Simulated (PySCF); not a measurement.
Al2(mu-Me)2(H)4 (C2H10Al2), SMILES [AlH2][CH3].[CH3][AlH2] (of the two monomers; the molecule is their bridged dimer), neutral, multiplicity 1.

Coordinates come from a ωB97X-D3(BJ)/def2-SVP optimisation. The isomer is the one that the SMILES or the coordinates give; other isomers of the formula were not compared.

Level of theory: PySCF with M06-2X/def2-TZVP.

The molecule is in vacuum.

Task: Estimate the frontier levels, gap, dipole moment and polarisability. (The exact figures need the calculation; the answer reports its results.)

Result: 
```yaml
highest_occupied_level: -9.35 eV
lowest_empty_level: 0.49 eV
orbital_gap: 9.84 eV
dipole_moment: 0.60 D
quadrupole, principal values (traceless, Buckingham form, about the centre of nuclear charge): -7.03, -6.20, 13.23 D·Å
mean_static_polarisability: 79.7 bohr³ (11.81 Å³)
polarisability_principal_values: 73.6, 81.5, 83.9 bohr³
```
